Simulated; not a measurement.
All-electron atom: Md3+ in [Xe] 4f14 5d10 5f12 6s1 6p6 6d1 (not the ground configuration).

Calculated with a radial shooting solver on a logarithmic mesh with Libxc functionals: scalar-relativistic Kohn-Sham, PBE, spin-polarised, spherical densities, finite nucleus; open shells are filled with parallel spins first (spin-orbit coupling, left out, can overturn this in heavy ions); Fermi nuclear charge, rms radius 5.89 fm (estimated from 0.836 A^(1/3) + 0.57 fm).

Energy parts (eV):
part                       energy
total                  -968839.61
kinetic                1190343.10
electron-nucleus      -2496461.29
Hartree                 352508.01
exchange-correlation    -15229.43

Orbitals (lengths in bohr, moments of r in powers of bohr):
1s up: occ. 1; eigenvalue (eV) -146246.3; <r^2> 0.0001988
1s down: occ. 1; eigenvalue (eV) -146246.2; <r^2> 0.0001988
2s up: occ. 1; eigenvalue (eV) -28405.81; <r^2> 0.002931
2s down: occ. 1; eigenvalue (eV) -28405.72; <r^2> 0.002931
2p up: occ. 3; eigenvalue (eV) -22733.38; <r^2> 0.002774
2p down: occ. 3; eigenvalue (eV) -22733.29; <r^2> 0.002774
3s up: occ. 1; eigenvalue (eV) -7404.574; <r^2> 0.01883
3s down: occ. 1; eigenvalue (eV) -7404.203; <r^2> 0.01883
3p up: occ. 3; eigenvalue (eV) -5862.586; <r^2> 0.02105
3p down: occ. 3; eigenvalue (eV) -5862.192; <r^2> 0.02105
3d up: occ. 5; eigenvalue (eV) -4712.652; <r^2> 0.01770
3d down: occ. 5; eigenvalue (eV) -4712.321; <r^2> 0.01770
4s up: occ. 1; eigenvalue (eV) -2009.403; <r^2> 0.08519
4s down: occ. 1; eigenvalue (eV) -2009.108; <r^2> 0.08519
4p up: occ. 3; eigenvalue (eV) -1507.675; <r^2> 0.1023
4p down: occ. 3; eigenvalue (eV) -1507.407; <r^2> 0.1023
4d up: occ. 5; eigenvalue (eV) -1069.450; <r^2> 0.1105
4d down: occ. 5; eigenvalue (eV) -1069.147; <r^2> 0.1105
4f up: occ. 7; eigenvalue (eV) -629.1670; <r^2> 0.1041
4f down: occ. 7; eigenvalue (eV) -628.7552; <r^2> 0.1040
5s up: occ. 1; eigenvalue (eV) -490.4188; <r^2> 0.3457
5s down: occ. 1; eigenvalue (eV) -489.3144; <r^2> 0.3453
5p up: occ. 3; eigenvalue (eV) -329.1160; <r^2> 0.4481
5p down: occ. 3; eigenvalue (eV) -327.7597; <r^2> 0.4471
5d up: occ. 5; eigenvalue (eV) -178.3250; <r^2> 0.6013
5d down: occ. 5; eigenvalue (eV) -176.6891; <r^2> 0.5992
5f up: occ. 7; eigenvalue (eV) -40.8345; <r^2> 1.232
5f down: occ. 5; eigenvalue (eV) -38.8668; <r^2> 1.236
6s up: occ. 1; eigenvalue (eV) -96.3763; <r^2> 1.623
6s down: occ. 0; eigenvalue (eV) -94.1887; <r^2> 1.629
6p up: occ. 3; eigenvalue (eV) -57.7295; <r^2> 2.527
6p down: occ. 3; eigenvalue (eV) -55.7914; <r^2> 2.556
6d up: occ. 1; eigenvalue (eV) -25.9230; <r^2> 5.487
6d down: occ. 0; eigenvalue (eV) -24.5500; <r^2> 5.640
7s up: occ. 0; eigenvalue (eV) -26.3920; <r^2> 8.881
7s down: occ. 0; eigenvalue (eV) -25.3384; <r^2> 8.947
7p up: occ. 0; eigenvalue (eV) -18.4990; <r^2> 14.28

The highest occupied level is 6d up at -25.923 eV. The configuration is held as typed, so some empty levels lie below it. The electron density at the nucleus is 1.496e+07 e/bohr^3 (large components only).

The calculation behind this took 0.36 s of wall time on one thread (processor not recorded).
